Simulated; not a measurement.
Input (RI-MP2/def2-TZVPPD): A basis named .json is the Basis Set Exchange file of that set.

Input:
```yaml
crystal:
  periodic: [false, false, false]
  atoms:
    - {symbol: B, position_ang: [-0.21756151, -0.02968215, -0.05443514]}
    - {symbol: H, position_ang: [0.43587359, -0.51872381, 0.89116301]}
    - {symbol: H, position_ang: [0.65193396, 0.66713454, -0.61898733]}
basis:
  gaussian:
    orbitals: def2-TZVPPD.json
    fitting: {mean_field: def2-universal-jkfit, correlation: def2-TZVPPD-RIFIT.json}
total_charge: -1
magnetization: {spin_polarized: false}
correlation: {method: mp2, electrons: outside_noble_gas}
```

Output:

```
WARN dft: RAYON_NUM_THREADS=1 ignored (pool sized by the plan → 1); use --threads N
Functional definition: HF
integrals: 0.01 GiB planned
111 factors; integrals over basis functions are off by at most 1.0e0 eV
170 factors; integrals over basis functions are off by at most 6.6e-1 eV
mean field: 0.07 GiB planned
mean field evaluation 1: about -698.8688 eV, gradient 1.2e1 eV
mean field evaluation 2: about -699.6971 eV, gradient 4.1e0 eV
mean field evaluation 4: about -699.8243 eV, gradient 4.2e-1 eV
mean field evaluation 8: about -699.8306 eV, gradient 2.7e-6 eV
mean field -699.83057195 eV, -25.7182991570 hartree, gradient 2.7e-6 eV, S^2 0.000000; 0 other end points of the search recorded, 0 dependent functions left out; unrestricted orbitals would lower it
1 core orbitals not correlated
reference -699.83057195 eV, -25.7182991570 hartree; 3, 3 occupied and 67, 67 virtual orbitals, 170 factors
second order -3.27181130 eV of doubles, -0.00000000 eV of singles
Total energy: -703.10238325 eV, -25.8385360045 hartree
```
